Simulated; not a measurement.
Reactions of `N[Si](F)(F)Cl`.

Computed with an electronic-structure code on PBE0-D4/def2-TZVP structures; ΔE is electronic, products minus reactants. CBS: MP2 limit from def2 TZ/QZ plus the TZ coupled-cluster correction, frozen cores. This one scheme is used for every species. DFT in def2-TZVPP. Elements past krypton have def2 core potentials. For Br, Ga, I, W outer-core shells are correlated without core-valence functions, which leaves a few kJ/mol of doubt a bond. Scalar relativity is left out up to krypton. Each species was taken in one conformer, which may not be the lowest.

```json
{"reaction": "`N[Si](F)(F)Cl` + `B[SiH](F)C=C` → `C=C[Si](F)(F)Cl` + `B[SiH](N)F`", "PBE0-D4 (eV)": "-0.02"}
{"reaction": "`N[Si](F)(F)Cl` + `C[SiH](F)Br` → `C[Si](N)(F)Cl` + `F[SiH](F)Br`", "PBE0-D4 (eV)": "0.03"}
{"reaction": "`N[Si](F)(F)Cl` + `O[SiH](O)O[SiH](O)Cl` → `O[SiH](Cl)O[Si](F)(F)Cl` + `N[SiH](O)O`", "PBE0-D4 (eV)": "0.20"}
{"reaction": "`N[Si](F)(F)Cl` + `FC([SiH3])Cl` → `N[Si](F)(F)[SiH3]` + `FC(Cl)Cl`", "PBE0-D4 (eV)": "1.50"}
{"reaction": "`N[Si](F)(F)Cl` + `O=C=C[SiH3]` → `N[Si](F)([SiH3])Cl` + `O=C=CF`", "PBE0-D4 (eV)": "3.37"}
{"reaction": "`N[Si](F)(F)Cl` + `[CH3][W]([NH2])(=[O])=[S]` → `N[Si](N)(F)Cl` + `[CH3][W](=[O])([F])=[S]`", "PBE0-D4 (eV)": "0.30"}
{"reaction": "`N[Si](F)(F)Cl` + `C=C[SiH2]Br` → `F[Si](F)(Cl)Br` + `C=C[SiH2]N`", "PBE0-D4 (eV)": "0.40"}
{"reaction": "`N[Si](F)(F)Cl` + `[F][Al]([Cl])[Br]` → `N[Si](F)(F)F` + `[Cl][Al]([Cl])[Br]`", "PBE0-D4 (eV)": "-0.34"}
{"reaction": "`N[Si](F)(F)Cl` + `BrCI` → `N[Si](F)(Cl)Br` + `FCI`", "PBE0-D4 (eV)": "0.75"}
{"reaction": "`N[Si](F)(F)Cl` + `[BH2][GaH][OH]` → `N[SiH](F)Cl` + `[BH2][Ga]([OH])[F]`", "PBE0-D4 (eV)": "0.43"}
```

(1) Give the CCSD(T)/CBS values in the same order. (Estimate.)

Largest T1 diagnostic: 0.023, for `[CH3][W](=[O])([F])=[S]`.

Answers

(1) Computed: -0.04, 0.02, 0.18, 1.64, 3.61, 0.39, 0.40, -0.37, 0.92, 0.44 eV.

Wall-clock times of runs on species here (4 to 12 atoms): PBE0-D4/def2-TZVPP single point (31 runs), 0.75 to 8.5 s each on 2 to 4 threads, plus one NVIDIA H100 GPU for 2 of the runs; PBE0-D4/def2-TZVP vibrational analysis (26 runs), 12 s to 5.3 min each on 2 to 4 threads. They ran on various AMD EPYC, Arm Neoverse and Intel Xeon processors (where recorded). Some hosts and some GPUs were shared, and the program was a development build.
